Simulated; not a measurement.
Gas-phase reaction R1 → P1, each structure at its B3LYP-D3(BJ)/def2-TZVP stationary point, reached from a drawn start; harmonic modes at that level show minima.
R1, ClH7OSiSn (SMILES Cl.[SiH3][O][SnH3]) (charge 0, multiplicity 1):
```xyz
11

Si    -1.642    -0.558     0.214
O     -0.182     0.105    -0.159
Sn     1.670    -0.145     0.565
H     -2.000    -0.275     1.626
H     -2.655     0.034    -0.686
H     -1.610    -2.030     0.033
H      1.496    -1.310     1.802
H      2.575    -0.693    -0.766
H      2.113     1.395     1.136
Cl     0.293     2.184    -2.332
H     -0.058     1.291    -1.434
```
P1, ClH7OSiSn (SMILES [OH][SnH3].[SiH3]Cl) (charge 0, multiplicity 1, Z-matrix in Å and degrees):
```
O
H 1 0.9634
Sn 1 1.9907 2 112.06
H 3 1.7035 1 102.58 2 169.15
H 3 1.7102 4 112.63 1 -116.27
H 3 1.7118 4 113.10 5 -127.67
Cl 2 2.7580 1 115.85 3 86.48
Si 7 2.0815 2 79.39 1 33.95
H 8 1.4705 7 109.15 2 51.89
H 8 1.4725 9 112.71 7 121.24
H 8 1.4783 9 110.27 10 122.81
```

P less R. No zero-point or thermal terms; no spin–orbit coupling. One arrangement of each flexible species, with no search for the lowest. No counterpoise correction.

Cores are frozen in the correlated methods. In cc and def2 sets filled d and f shells under p-block atoms count as core. CBS(a, b) extrapolates the correlation energy as X⁻³ and adds the Hartree–Fock energy of set b.

Codes used: unnamed code (Gaussian basis) for Hartree–Fock, density functionals and correlated methods. Each number belongs to the level named beside it. Elements past Kr take the def2 small-core potentials, without spin–orbit coupling.

Q: What reaction energy does PBE0/def2-TZVPPD give?

A: 4.1 kcal/mol

Q: What is the computed reaction energy (MP2/CBS(def2-TZVPPD, def2-QZVPPD) + ΔCCSD(T)/def2-TZVPPD)?

A: 5.3 kcal/mol

Q: Give the reaction energy at the level BHLYP/def2-TZVPPD.

A: 6.3 kcal/mol

The program is an electronic-structure code.
